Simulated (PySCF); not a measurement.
One of the candidates below gave these computed data.

All candidates are C7H10.

* 13C NMR: chemical shifts (computed TMS as zero) by class: 155.2 (1 C), 146.0 (1 C), 124.5 (1 C), 108.0 (1 C), 27.9 (1 C), 25.9 (1 C), 17.1 (1 C) ppm [GIAO PBE0/pcSseg-1]
* Rotational structure: rotational constants A, B, C: 4.836, 1.970, 1.437 GHz [GFN2-xTB]
* 1H NMR: chemical shifts (computed TMS as zero) by class: 6.09 (1 H), 5.51 (1 H), 4.99 (1 H), 2.63 (2 H), 2.62 (2 H), 1.80 (3 H) ppm [GIAO PBE0/pcSseg-1]
* Triplet: lowest triplet excitation (Tamm–Dancoff): 3.05 eV [TDA wB97X-D/def2-SVPD]
* Polarisability: 86.1 au [wB97X-D/def2-SVPD]
* Couplings: largest of the computed one-bond spin–spin couplings (means over like bonds): 13C–1H +164.6, 13C–1H +163.2, 13C–1H +158.8, 13C–1H +141.0 (×2), 13C–1H +140.5 (×2), 13C–1H +132.8 (×3), 13C–13C +81.8, 13C–13C +80.6 Hz [B3LYP/pcJ-1, spin–dipole term left out]
* UV, first state: lowest singlet excitation: 5.22 eV (237 nm, f = 0.403) [TDDFT wB97X-D/def2-SVPD]
* Dipole: 0.64 D [wB97X-D/def2-SVPD]

The electronic properties come from PySCF, for the isolated species, density fitting. Levels stand in brackets. Isolated species at its GFN2-xTB geometry, gas phase. NMR classes are plain means over equivalent atoms (diastereotopic ones count apart unless rotation or inversion swaps them), as if these changed places fast.

Task: Which candidate is it?
A. `CCC1=CC=CC1`
B. `C=C1CC/C1=C\C`
C. `C=CC(C=C)C=C`

Result: B. It is `C=C1CC/C1=C\C`. Numbering: `[CH2:1]=[C:2]1[CH2:3][CH2:4]/[C:5]1=[CH:6]\[CH3:7]`. Its formula, C7H10, gives 3 degrees of unsaturation: 1 ring and 2 π bonds in the structure found. 7 carbons fall into 7 classes; from least to most shielded: fully substituted alkene carbon [C2] (155.2 ppm), fully substituted alkene carbon [C5] (146.0 ppm), alkene CH carbon [C6] (124.5 ppm), terminal =CH2 carbon [C1] (108.0 ppm), allylic carbon [C3] (27.9 ppm), allylic carbon [C4] (25.9 ppm), allylic carbon [C7] (17.1 ppm). Hydrogen classes from least to most shielded: 1 H on an alkene CH carbon, C6 (6.09 ppm), 1 H on a terminal =CH2 carbon, C1 (5.51 ppm), 1 H on a terminal =CH2 carbon, C1 (4.99 ppm), 2 H on an allylic carbon, C4 (2.63 ppm), 2 H on an allylic carbon, C3 (2.62 ppm), 3 H on an allylic carbon, C7 (1.80 ppm). The couplings run between: +164.6 Hz, terminal =CH2 carbon [C1] and its hydrogen; +163.2 Hz, terminal =CH2 carbon [C1] and its hydrogen; +158.8 Hz, alkene CH carbon [C6] and its hydrogen; +141.0 Hz, allylic carbon [C3] and its hydrogen (with 1 like pair); +140.5 Hz, allylic carbon [C4] and its hydrogen (with 1 like pair); +132.8 Hz, allylic carbon [C7] and its hydrogen (with 2 like pairs); +81.8 Hz, fully substituted alkene carbon [C5] and alkene CH carbon [C6]; +80.6 Hz, terminal =CH2 carbon [C1] and fully substituted alkene carbon [C2]. The optimised geometry has point group Cs and is an asymmetric top.

The others, at the same levels:
- `C=CC(C=C)C=C` fails: it has 3 carbon classes against 7; its computed 13C shifts are 148.8 (3 C), 121.9 (3 C), 60.4 (1 C) ppm, 1H shifts are 5.99 (3 H), 5.43 (3 H), 5.40 (3 H), 3.35 (1 H) ppm and rotational constant A is 3.116 GHz (against 4.836 GHz).
- `CCC1=CC=CC1` fails: its computed 13C shifts are 161.0 (1 C), 139.9 (1 C), 139.2 (1 C), 134.3 (1 C), 44.8 (1 C), 29.7 (1 C), 19.1 (1 C) ppm, 1H shifts are 6.64 (1 H), 6.54 (1 H), 6.45 (1 H), 2.91 (2 H), 2.59 (2 H), 1.17 (3 H) ppm and rotational constant A is 6.332 GHz (against 4.836 GHz).

Each candidate is one conformer, not necessarily the lowest. Dipoles, sizes and rotational constants follow the conformer. The torsions of the flexible species, by atom-mapped SMILES:
- `[CH2:1]=[CH:2][CH:3]([CH:4]=[CH2:5])[CH:6]=[CH2:7]`: C1–C2–C3–C4 117°, C2–C3–C4–C5 131°, C2–C3–C6–C7 123°
- `[CH3:1][CH2:2][C:3]1=[CH:4][CH:5]=[CH:6][CH2:7]1`: C1–C2–C3–C4 -119°

Timing: 7 timed runs behind this (inputs of 17 atoms) took 18 to 69 s of wall time each (median 32 s), on one thread of Arm Neoverse V2 (where recorded). For example: PBE0/pcSseg-1 NMR shielding (3 runs), 18 to 32 s each; TDDFT PBE0/def2-SVPD, 32 s; TDDFT wB97X-D/def2-SVPD, 32 s; B3LYP/pcJ-1 indirect spin-spin coupling, 69 s. Each time covers all that its run computed. Some hosts were shared with other jobs, which can slow a run.
